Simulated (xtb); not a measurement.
SZn, singlet, geometry from GFN2-xTB (such geometries of metal compounds can be far from the true shape). Base run: GFN1-xTB run with xtb.

Geometry (Å):
```xyz
2

Zn     0.0000     0.0000    -0.7152
S      0.0000     0.0000     1.3410
```
Charge 0, spin multiplicity 1.
All else is at xtb's defaults.
Base energy -4.49179 Eh.

Variants of this job, named by their change:

```tsv
change	ΔE vs base (eV)	SCF cycles	dipole (D)
base	0.00	9	4.22
charge = 0; multiplicity = 5	11.24	10	2.19
charge = -1; multiplicity = 2	-5.07	8	-
charge = 1; multiplicity = 2	14.87	8	-
charge = 2; multiplicity = 1	39.93	10	-
charge = 1; multiplicity = 4	18.52	8	-
charge = 0; multiplicity = 3	2.59	9	0.93
```

All states are at the same geometry, so the differences are vertical. In GFN-xTB differences between charges lack an empirical shift and aren't ionisation energies, and spin states lack spin polarisation.
